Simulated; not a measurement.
Po XXXV, 50 electrons, occupied as [Kr] 4d10 4f4. All-electron calculation, Dirac Kohn-Sham, LB94 model potential, spin-unpolarised, spherical densities, finite nucleus; open shells fill j = l - 1/2 first; Fermi nuclear charge, rms radius 5.5628 fm. Program: a radial shooting solver on a logarithmic mesh with Libxc functionals. Some entries of the table are withheld. Estimate them.

orbital  occ.  eigenvalue (eV)  <1/r> (bohr^-1)
1s1/2       2        -94625.29            105.2
2s1/2       2        -18144.10            26.15
2p1/2       2        -17512.10            26.15
2p3/2       4        -15037.70            20.56
3s1/2       2        -5384.575            9.609
3p1/2       2              (1)            9.534
3p3/2       4              (2)            8.078
3d3/2       4              (3)              (4)
3d5/2       6              (5)              (6)
4s1/2       2        -2136.916            4.293
4p1/2       2              (7)            4.212
4p3/2       4              (8)            3.710
4d3/2       4              (9)            3.575
4d5/2       6             (10)            3.466
4f5/2       4        -1355.585            3.270
4f7/2       0        -1346.794            3.231

Answer. 
(1) 3p1/2 eigenvalue (eV): -5095.309
(2) 3p3/2 eigenvalue (eV): -4535.513
(3) 3d3/2 eigenvalue (eV): -4058.193
(4) 3d3/2 <1/r> (bohr^-1): 7.971
(5) 3d5/2 eigenvalue (eV): -3939.789
(6) 3d5/2 <1/r> (bohr^-1): 7.653
(7) 4p1/2 eigenvalue (eV): -2009.750
(8) 4p3/2 eigenvalue (eV): -1852.754
(9) 4d3/2 eigenvalue (eV): -1645.385
(10) 4d5/2 eigenvalue (eV): -1613.803

Run time: the run behind this took 0.08 s of wall time on one thread (processor not recorded).
